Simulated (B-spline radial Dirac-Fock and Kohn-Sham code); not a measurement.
Energy-loss ionisation edge N6 of Hs

System: neutral hassium, 1s2 2s2 2p6 3s2 3p6 3d10 4s2 4p6 4d10 4f14 5s2 5p6 5d10 5f14 6s2 6p6 6d6 7s2 (predicted ground configuration). Calculated with a radial finite-basis atomic code, using the first Born approximation with generalised oscillator strengths from a Dirac-Hartree-Slater potential (longitudinal and transverse terms; continuum final states only, so no white lines or fine structure). The edge is taken at 874.4 eV (orbital energy of the model).

The run's input, task.json:

```json
{"items": [{
  "Z": 108,
  "q": 0,
  "cfg": [[1, 0, 2], [2, 0, 2], [2, 1, 6], [3, 0, 2], [3, 1, 6], [3, 2, 10], [4, 0, 2], [4, 1, 6], [4, 2, 10], [4, 3, 14], [5, 0, 2], [5, 1, 6], [5, 2, 10], [5, 3, 14], [6, 0, 2], [6, 1, 6], [6, 2, 6], [7, 0, 2]],
  "A": 269,
  "rrms": 5.9666,
  "do": "eels",
  "beams": [[60, 10], [60, 20], [60, 50], [80, 50], [100, 100], [120, 5], [120, 10], [120, 20], [120, 50], [200, 5], [200, 10], [200, 20], [200, 100], [300, 10]]
}]}
```

Launch: `python xray2_run.py task.json out`

Generalised oscillator strength df/dE of the whole subshell in 10⁻³ per eV, against momentum transfer:

| q (1/a₀) | 3 eV above | 20 eV above | 40 eV above | 300 eV above |
| --- | --- | --- | --- | --- |
| 0.0400 | 0.191 | 0.268 | 0.531 | 10.3 |
| 0.0527 | 0.191 | 0.268 | 0.531 | 10.3 |
| 0.0695 | 0.191 | 0.268 | 0.531 | 10.3 |
| 0.0916 | 0.191 | 0.268 | 0.531 | 10.2 |
| 0.121 | 0.191 | 0.268 | 0.532 | 10.2 |
| 0.159 | 0.191 | 0.269 | 0.532 | 10.2 |
| 0.210 | 0.191 | 0.270 | 0.533 | 10.2 |
| 0.277 | 0.190 | 0.271 | 0.534 | 10.2 |
| 0.365 | 0.190 | 0.274 | 0.536 | 10.2 |
| 0.481 | 0.190 | 0.278 | 0.540 | 10.2 |
| 0.634 | 0.189 | 0.286 | 0.547 | 10.1 |
| 0.836 | 0.187 | 0.299 | 0.559 | 10.0 |
| 1.10 | 0.184 | 0.320 | 0.580 | 9.88 |
| 1.45 | 0.179 | 0.356 | 0.613 | 9.62 |
| 1.91 | 0.170 | 0.410 | 0.666 | 9.17 |
| 2.52 | 0.154 | 0.486 | 0.741 | 8.44 |
| 3.33 | 0.127 | 0.572 | 0.828 | 7.30 |
| 4.39 | 0.0927 | 0.628 | 0.881 | 5.68 |
| 5.78 | 0.0678 | 0.590 | 0.816 | 3.72 |
| 7.62 | 0.0773 | 0.439 | 0.590 | 1.92 |
| 10.0 | 0.0882 | 0.250 | 0.312 | 0.782 |
| 13.2 | 0.0480 | 0.101 | 0.119 | 0.282 |
| 17.5 | 0.0190 | 0.0365 | 0.0436 | 0.106 |
| 23.0 | 0.0123 | 0.0192 | 0.0218 | 0.0424 |
| 30.3 | 0.00257 | 0.00527 | 0.00621 | 0.0108 |
| 40.0 | 0.000277 | 0.000869 | 0.00111 | 0.00180 |

As q goes to zero the values tend to the optical oscillator strength. At 300 eV above the edge the largest value on this grid is at q = 0.0400 per a₀; a free electron at rest would take up the loss of 1174 eV at q = 9.29 per a₀, where the Bethe ridge forms once the loss is well above the edge energy.
